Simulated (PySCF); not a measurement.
BCl2, charge +1, singlet, geometry from GFN2-xTB (a state made from the parent by changing its charge); PySCF with PBE0/aug-cc-pVDZ.

The PySCF input:
```python
from pyscf import gto, scf, dft

mol = gto.M(
    atom='''
Cl   -0.000000   -0.000000   -1.571527
B     0.000000    0.000000    0.000000
Cl    0.000000    0.000000    1.571527
''',
    basis='aug-cc-pvdz',
    charge=1,
    spin=0,
    verbose=4,
)

mf = dft.RKS(mol)
mf.xc = 'pbe0'
mf.kernel()
```

What the program printed (banner, timings and long lists left out):

```
PySCF version 2.14.0

[INPUT] verbose = 4
[INPUT] num. atoms = 3
[INPUT] num. electrons = 38
[INPUT] charge = 1
[INPUT] spin (= nelec alpha-beta = 2S) = 0
[INPUT] symmetry False subgroup None
[INPUT] Mole.unit = angstrom
[INPUT] Symbol           X                Y                Z      unit          X                Y                Z       unit  Magmom
[INPUT]  1 Cl     0.000000000000   0.000000000000  -1.571527000000 AA    0.000000000000   0.000000000000  -2.969755627359 Bohr   0.0
[INPUT]  2 B      0.000000000000   0.000000000000   0.000000000000 AA    0.000000000000   0.000000000000   0.000000000000 Bohr   0.0
[INPUT]  3 Cl     0.000000000000   0.000000000000   1.571527000000 AA    0.000000000000   0.000000000000   2.969755627359 Bohr   0.0

nuclear repulsion = 105.900969461129
number of shells = 24
number of NR pGTOs = 135
number of NR cGTOs = 77
basis = aug-cc-pvdz
ecp = {}

******** <class 'pyscf.dft.rks.RKS'> ********
method = RKS
initial guess = minao
damping factor = 0
level_shift factor = 0
DIIS = <class 'pyscf.scf.diis.CDIIS'>
diis_start_cycle = 1
diis_space = 8
diis_damp = 0
SCF conv_tol = 1e-09
SCF conv_tol_grad = None
SCF max_cycles = 50
direct_scf = True
direct_scf_tol = 1e-13
XC library pyscf.dft.libxc version 7.1.2
    S. Lehtola, C. Steigemann, M. J. T. Oliveira, and M. A. L. Marques,  SoftwareX 7, 1–5 (2018)
XC functionals = pbe0
    C. Adamo and V. Barone,  J. Chem. Phys. 110, 6158 (1999)
    M. Ernzerhof and G. E. Scuseria,  J. Chem. Phys. 110, 5029 (1999)
radial grids:
    Treutler-Ahlrichs [JCP 102, 346 (1995); DOI:10.1063/1.469408] (M4) radial grids

becke partition: Becke, JCP 88, 2547 (1988); DOI:10.1063/1.454033
pruning grids: <function nwchem_prune>
grids dens level: 3
symmetrized grids: False
atomic radii adjust function: <function treutler_atomic_radii_adjust>
small_rho_cutoff = 0
Set gradient conv threshold to 3.16228e-05
Initial guess from minao.
tot grids = 51808
init E= -945.589897719146
  HOMO = -0.39758781754908  LUMO = -0.0687618674321013  gap/eV = 8.94781
cycle= 1 E= -944.62147555937  delta_E= 0.968  |g|= 0.275  |ddm|= 1.86
  HOMO = -0.651662919397647  LUMO = -0.352871067457644  gap/eV = 8.13054
cycle= 2 E= -944.602683172256  delta_E= 0.0188  |g|= 0.405  |ddm|= 0.616
  HOMO = -0.642257933486428  LUMO = -0.308147738026821  gap/eV = 9.09160
cycle= 3 E= -944.650280724746  delta_E= -0.0476  |g|= 0.042  |ddm|= 0.368
  HOMO = -0.629414946899411  LUMO = -0.297785480730414  gap/eV = 9.02410
cycle= 4 E= -944.650707151394  delta_E= -0.000426  |g|= 0.00654  |ddm|= 0.0502
  HOMO = -0.630166137755153  LUMO = -0.297595368057907  gap/eV = 9.04971
cycle= 5 E= -944.650717365403  delta_E= -1.02e-05  |g|= 0.00117  |ddm|= 0.00715
  HOMO = -0.629963019217568  LUMO = -0.297467744895878  gap/eV = 9.04766
cycle= 6 E= -944.650717747371  delta_E= -3.82e-07  |g|= 8.54e-05  |ddm|= 0.00108
  HOMO = -0.629981025282663  LUMO = -0.297480649173156  gap/eV = 9.04780
cycle= 7 E= -944.65071774967  delta_E= -2.3e-09  |g|= 6.6e-06  |ddm|= 0.000117
  HOMO = -0.629980651187133  LUMO = -0.297480147818635  gap/eV = 9.04780
cycle= 8 E= -944.650717749688  delta_E= -1.77e-11  |g|= 8.37e-07  |ddm|= 1.02e-05
  HOMO = -0.629980705699811  LUMO = -0.297480012797512  gap/eV = 9.04780
Extra cycle  E= -944.650717749687  delta_E= 9.09e-13  |g|= 1.24e-06  |ddm|= 1.69e-06
converged SCF energy = -944.650717749687
```
